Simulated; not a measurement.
A set of 12 reactions (substitution), with CCSD(T)/CBS values in kJ/mol:

```csv
reaction,ΔE
`CCCOCC` + `PS` → `CSP` + `CCCOC`,16.1
`[CH3][GeH2][CH2]N` + HCl → `[CH3][GeH2][CH2]Cl` + NH₃,-24.5
`C#CCCC` + CH₃OH → `C#CCOC` + `CC`,48.1
`O=CNC(F)[SiH3]` + `O[SiH3]` → `FC([SiH3])O[SiH3]` + `NC=O`,20.6
`BCC(C)C` + `[OH][InH][F]` → `CC(C)[O][InH][F]` + `BC`,26.6
`CCC(C)C` + `[NH2][InH][Cl]` → `CC(C)[NH][InH][Cl]` + `CC`,20.6
`CCO` + `O=CO` → `O=COCO` + CH₄,-1.3
`C[S][Cd][N](C)C` + `NCN` → `CNCN` + `C[N](C)[Cd][SH]`,1.3
`O/C=C\CBr` + HCl → `O/C=C\Cl` + `CBr`,23.3
`C=C(C)C` + H–F → `C=C(C)F` + CH₄,29.1
`C=C=CC` + `[NH2][AlH][OH]` → `C[NH][AlH][OH]` + `C=C=C`,53.1
`C=C(C)C` + `CNBN` → `CN(C)BN` + `C=CC`,37.6
```

Computed with an electronic-structure code on PBE0-D4/def2-TZVP structures; ΔE is electronic, products minus reactants. CCSD(T)/CBS is the MP2 limit (def2-TZVPP, def2-QZVPP) plus CCSD(T) − MP2 in def2-TZVPP, frozen cores. This one scheme is used for every species. Double bonds are as drawn, so ΔE can hold a change between cis and trans. Functionals use def2-TZVPP. B3LYP here is the variant with VWN-RPA as its local correlation; programs differ in this. def2 core potentials past Kr. For Br, Cd, Ge, In outer-core shells are correlated without core-valence functions, which leaves a few kJ/mol of doubt a bond. Scalar relativity is left out up to krypton. Each species was taken in one conformer, which may not be the lowest.

Question: Give the mean, mean absolute and largest difference (level minus CCSD(T)/CBS, kJ/mol) for: r2SCAN-D4, PBE0-D4, ωB97X-V, PBE, B3LYP, HF/def2-TZVPP, MP2/def2-TZVPP, SCS-MP2/def2-TZVPP, CCSD/def2-TZVPP, CCSD(T)/def2-TZVPP, HF/def2-QZVPP, SCS-MP2/def2-QZVPP, HF/CBS(def2), CCSD/CBS(def2). (Best estimate.)

Answer: the program gave:
| level | mean | mean absolute | largest |
| --- | --- | --- | --- |
| r2SCAN-D4 | -4.3 | 4.7 | -21.7 |
| PBE0-D4 | -1.8 | 2.5 | -11.5 |
| ωB97X-V | -3.8 | 4.5 | -17.8 |
| PBE | -4.2 | 5.0 | -22.1 |
| B3LYP | -5.1 | 5.6 | -25.6 |
| HF/def2-TZVPP | -4.4 | 6.1 | -22.8 |
| MP2/def2-TZVPP | 1.8 | 2.0 | 5.2 |
| SCS-MP2/def2-TZVPP | -0.3 | 1.1 | -2.8 |
| CCSD/def2-TZVPP | -0.5 | 2.6 | 5.4 |
| CCSD(T)/def2-TZVPP | -0.9 | 2.3 | -4.2 |
| HF/def2-QZVPP | -4.3 | 6.0 | -22.4 |
| SCS-MP2/def2-QZVPP | 0.3 | 1.0 | 2.9 |
| HF/CBS(def2) | -4.3 | 6.0 | -22.3 |
| CCSD/CBS(def2) | 0.5 | 1.1 | 2.6 |

The largest T1 diagnostic in the set is 0.017, for `[OH][InH][F]` (customary mark 0.02).

CCSD(T)/CBS is a level of theory with its own doubt, and the functionals carry their triple-zeta basis error, so these figures describe this set and don't rank the functionals.

Wall times of runs on species here (2 to 18 atoms): PBE0-D4/def2-TZVPP single point (44 runs), 0.15 to 21 s each on 2 to 4 threads, plus one NVIDIA H100 GPU for 6 of the runs; wB97X-V/def2-TZVPP single point (44 runs), 0.4 to 19 s each on 2 to 4 threads, plus one NVIDIA H100 GPU for 6 of the runs; MP2/def2-QZVPP single point (30 runs), 4.3 to 44 s each on 2 to 4 threads, plus one NVIDIA H100 GPU for 6 of the runs; PBE0-D4/def2-TZVP vibrational analysis (33 runs), 1.2 s to 4.3 min each on 2 to 4 threads, plus one NVIDIA H100 GPU for one of the runs. They ran on various AMD EPYC, Arm Neoverse and Intel Xeon processors (where recorded). Some hosts and some GPUs were shared, and the program was a development build.
